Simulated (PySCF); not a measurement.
BaF2, triplet, at a linear geometry from the source list, though the ground-state molecule is bent and polar (a higher spin typed on purpose: for a closed-shell molecule this is an excited state) (core potentials on Ba).

Here is a job for PySCF.
```python
from pyscf import gto, scf

mol = gto.M(
    atom='''
Ba   -0.00000000   -0.00000000   -0.00000000
F    -0.26440000    1.57390000   -1.38310000
F     0.26440000   -1.57390000    1.38310000
''',
    basis='lanl2dz',
    ecp={'Ba': 'lanl2dz'},
    spin=2,
    verbose=4,
)

mf = scf.UHF(mol)
mf = mf.density_fit(auxbasis='def2-universal-jkfit')
mf.kernel()
mf.analyze()
```

What does this run give for the dipole moment, nuclear repulsion energy, number of basis functions, HOMO energy, <S^2>, total energy?


```yaml
dipole_moment: 0.00 D
nuclear_repulsion_energy: 55.2511 Eh
number_of_basis_functions: 30
HOMO energy: -2.76 eV
"<S^2>": 2.022
total_energy: -223.6155 Eh
```

These values belong to the state on which the SCF converged, which isn't shown to be the lowest.
